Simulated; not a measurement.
The gradient vanishes at this geometry of MoH5 (point group Cs).

```xyz
6

Mo    -0.2707     0.0000     0.0036
H      0.6192     0.0000     1.4175
H      0.5187     0.0000    -1.4571
H      1.3709     0.0000    -0.1042
H     -1.1191     1.4582    -0.1976
H     -1.1191    -1.4582    -0.1976
```
Charge 0, spin multiplicity 2.

Task: Minimum or saddle, according to CCSD(T)/def2-TZVP with def2 ECPs, unrestricted, no frozen orbitals as run?

Result: First-order saddle, 271i cm⁻¹. Vibrational wavenumbers (cm⁻¹): 271i, 120, 590, 794, 836, 877, 940, 1922, 1928, 1984, 2016, 2076. The lowest imaginary mode moves mainly H3. Stepping along it and relaxing lowers the energy by 3.45 kJ/mol: the bonds are kept, in a shape that is five-coordinate with largest angles of 118° and 118° (that point against this one: sorted bond angles differing by up to 27°), and the point group is then Cs (minimum). At the final point <S²> of the reference = 0.83. Frozen orbitals beyond the core potentials: 0. Spin–orbit coupling is left out, which matters for heavy atoms. The multiplicity was held at 2; other spin states were not compared, and one may lie lower. At the first point: <S²> of the reference determinant is 0.85 against 0.75 for a pure state.
